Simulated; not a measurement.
Question: Isoelectronic series with 11 electrons, each ion in its NIST ground configuration. Calculated with a radial shooting solver on a logarithmic mesh with Libxc functionals: scalar-relativistic Kohn-Sham, LDA (Slater exchange, Perdew-Wang correlation), spin-polarised, spherical densities, finite nucleus; open shells are filled with parallel spins first (spin-orbit coupling, left out, can overturn this in heavy ions); Fermi nuclear charge, rms radius of each element as measured or else 0.836 A^(1/3) + 0.57 fm. Total energies (hartree) and mean radii <r> (bohr) (* marks an orbital that is empty in some or all of the ions):

ion    configuration  E (hartree)  3p down*  3p up*  3s down*   3s up  2p down    2p up  2s down
S5+         [Ne] 3s1   -390.92126     1.498   1.485     1.413   1.407   0.4377   0.4386   0.4771
Sc10+       [Ne] 3s1   -724.73113    0.9126  0.9114    0.9073  0.9063   0.3025   0.3029   0.3400
Ga20+       [Ne] 3s1  -1710.98891    0.5198  0.5203    0.5334  0.5335   0.1870   0.1871   0.2145
Kr25+       [Ne] 3s1  -2367.19056    0.4280  0.4284    0.4418  0.4419   0.1567   0.1568   0.1804
Nb30+       [Ne] 3s1  -3135.40574    0.3635  0.3639    0.3764  0.3765   0.1348   0.1348   0.1553
Pd35+       [Ne] 3s1  -4018.76242    0.3156  0.3160    0.3272  0.3273   0.1180   0.1181   0.1359
Sb40+       [Ne] 3s1  -5020.99607    0.2786  0.2789    0.2888  0.2889   0.1048   0.1049   0.1205
Ba45+       [Ne] 3s1   -6146.5231    0.2491  0.2493    0.2578  0.2579  0.09416  0.09420   0.1079
Pm50+       [Ne] 3s1   -7400.5650    0.2249  0.2251    0.2323  0.2324  0.08533  0.08537  0.09733
Dy55+       [Ne] 3s1   -8789.2266    0.2048  0.2050    0.2108  0.2109  0.07790  0.07793  0.08837
Lu60+       [Ne] 3s1  -10319.8348    0.1878  0.1879    0.1925  0.1926  0.07155  0.07157  0.08064
Os65+       [Ne] 3s1  -12001.0854    0.1731  0.1733    0.1765  0.1766  0.06605  0.06607  0.07386
Tl70+       [Ne] 3s1  -13843.2492    0.1604  0.1605    0.1625  0.1626  0.06124  0.06126  0.06784
Rn75+       [Ne] 3s1  -15858.4072    0.1492  0.1493    0.1501  0.1501  0.05699  0.05701  0.06245

Estimate the row of Fe15+ ([Ne] 3s1).

Answer: E (hartree) -1164.20510; 3p down* 0.6617; 3p up* 0.6619; 3s down* 0.6718; 3s up 0.6716; 2p down 0.2312; 2p up 0.2314; 2s down 0.2634.

Timing: 15 timed runs behind this needed 0.09 to 0.15 s of wall time each (median 0.09 s), on one thread (processor not recorded).
